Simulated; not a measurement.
C5H7BCl2O2 (`CC1=CC(C)=[O+][B-](Cl)(Cl)O1`), relaxed with RKS PBE-D4/def2-SVP in the Gaussian-basis code of the program from a rough embedded geometry. The force threshold is 0.03 eV/Å; the program also tests the step.

The species carries charge 0 and has multiplicity 1.

Start:

```xyz
17

C    -2.528    0.921    0.405
C    -1.061    0.598    0.021
C    -0.397   -0.462    0.569
C     0.976   -0.625    0.147
C     1.759   -1.740    0.918
O     1.601    0.014   -0.710
B     0.887    1.087   -1.545
Cl    0.577    0.444   -3.247
Cl    1.992    2.552   -1.692
O    -0.415    1.433   -0.916
H    -2.492    1.158    1.488
H    -3.116    0.030    0.224
H    -2.812    1.738   -0.141
H    -0.881   -1.112    1.260
H     1.195   -2.716    0.865
H     1.934   -1.441    1.934
H     2.782   -1.877    0.421
```

How much energy does the relaxation release, and in how many steps? (Estimate.)

The program gave: 21.47 kcal/mol, in 34 steps, 4 of them rejected.

Which bonds change most? (Best estimate.)

Computed: C2–O10 from 1.412 to 1.299 Å; C1–H13 from 1.023 to 1.110 Å; C4–C5 from 1.566 to 1.494 Å; C4–O6 from 1.238 to 1.299 Å.

Give the relaxed structure. (Best estimate.)

The program gave:
```xyz
17

C    -2.489    0.909    0.305
C    -1.065    0.586   -0.011
C    -0.416   -0.568    0.457
C     0.962   -0.707    0.226
C     1.780   -1.820    0.798
O     1.622    0.147   -0.496
B     0.928    1.216   -1.304
Cl    0.711    0.562   -3.011
Cl    1.895    2.755   -1.183
O    -0.448    1.467   -0.738
H    -2.545    1.915    0.770
H    -2.951    0.161    0.974
H    -3.066    0.968   -0.642
H    -0.952   -1.296    1.076
H     1.197   -2.460    1.483
H     2.658   -1.399    1.328
H     2.180   -2.437   -0.034
```
